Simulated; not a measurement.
Ideal-gas functions of CH5AlFGa, SMILES `F[CH2][AlH][GaH2]` at 298.15 K and 1 bar, from a frequency run at PBE0-D4/def2-TZVP.

Molar mass 132.75 g/mol, point group Cs (symmetry number 1), electronic degeneracy 1, moments of inertia 82.346, 341.986, 414.084 u Å². Harmonic wavenumbers (cm⁻¹, unscaled): 45, 81, 136, 258, 282, 299, 389, 515, 548, 603, 669, 764, 1017, 1232, 1259, 1444, 1884, 1924, 1927, 3014, 3060.

Use S(trans) = R[1.5 ln M + 2.5 ln T − 1.1517]; rotational temperatures θ = 24.2544 K / I; S(rot) = R[ln(√π/σ · √(T³/θAθBθC)) + 1.5]; for each mode x = 1.438777 ν̃/T, S = R[x/(eˣ − 1) − ln(1 − e⁻ˣ)] and H = RT x/(eˣ − 1); 1 cm⁻¹ = 0.0119627 kJ/mol; R = 8.31446 J/(mol·K).

Task: By hand: the entropy, in J/(mol·K).

Result: Translation 169.8. Rotation: θ = 0.2945, 0.0709, 0.0586 K, giving 116.2. Vibration, mode by mode: 21.03, 16.18, 11.96, 7.01, 6.37, 5.95, 4.20, 2.60, 2.29, 1.86, 1.44, 1.00, 0.37, 0.15, 0.14, 0.06, 0.01, 0.01, 0.01, 0.00, 0.00, in all 82.6. Electronic 0.0. Sum 368.6 J/(mol·K).

Task: By hand: H − E and G − E in kJ/mol, counted from the electronic energy.

Result: Zero-point energy ½ × 21350 × 0.0119627 = 127.7; thermal vibration 12.6; translation, rotation and pV give 4 RT = 9.9. H − E = 150.2 kJ/mol, and G − E = 150.2 − 298.15 × 368.6/1000 = 40.3 kJ/mol.

Vibration gives 22 % of the entropy, 49.2 J/(mol·K) of it from the modes under 150 cm⁻¹: soft modes count most, and the harmonic formula is weakest for them. The sum counts one conformer and one mirror image; others add a mixing term.

Wall times of runs on this molecule (9 atoms): PBE0-D4/def2-TZVP relaxation, 57 s; PBE0-D4/def2-TZVP vibrational analysis, 1.7 min. They ran on 4 threads of Arm Neoverse V1. The hosts were shared, so the times are rough. The program was a development build.
